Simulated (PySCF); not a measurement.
## Radial density of Po (polonium, neutral)

UHF, [Xe] 4f14 5d10 6s1 6p5, 6s spin antiparallel (an excited configuration). All numbers are calculated (PySCF 2.14, a scalar-relativistic core potential, in def2-TZVPPD with the def2 core potential (60 electrons)). This is the valence pseudo-density: the core potential removes the inner electrons and smooths the orbitals near the nucleus.

| r (bohr) | 4πr²ρ (e/bohr) | 4πr²(ρα − ρβ) |
| --- | --- | --- |
| 0.00551 | 2.461e-05 | 0.0000 |
| 0.00928 | 5.914e-05 | 0.0000 |
| 0.0156 | 0.0001221 | 0.0000 |
| 0.0262 | 0.0002229 | 0.0000 |
| 0.0441 | 0.0003171 | 0.0000 |
| 0.0743 | 0.0004531 | 0.0000 |
| 0.125 | 0.001747 | 0.0000 |
| 0.210 | 0.02074 | -0.0003 |
| 0.353 | 0.5772 | -0.0116 |
| 0.594 | 11.49 | -0.1277 |
| 1.000 | 21.07 | 0.0404 |
| 1.68 | 5.936 | -0.5261 |
| 2.83 | 2.261 | 0.1255 |
| 4.76 | 0.3279 | 0.1141 |
| 8.00 | 0.006178 | 0.0037 |

Energies and moments cover only the electrons outside the core potential. Spin-orbit coupling, absent here, splits the open shell strongly. With the s spin flipped the determinant is a mixture of two multiplicities, not a spectroscopic state.
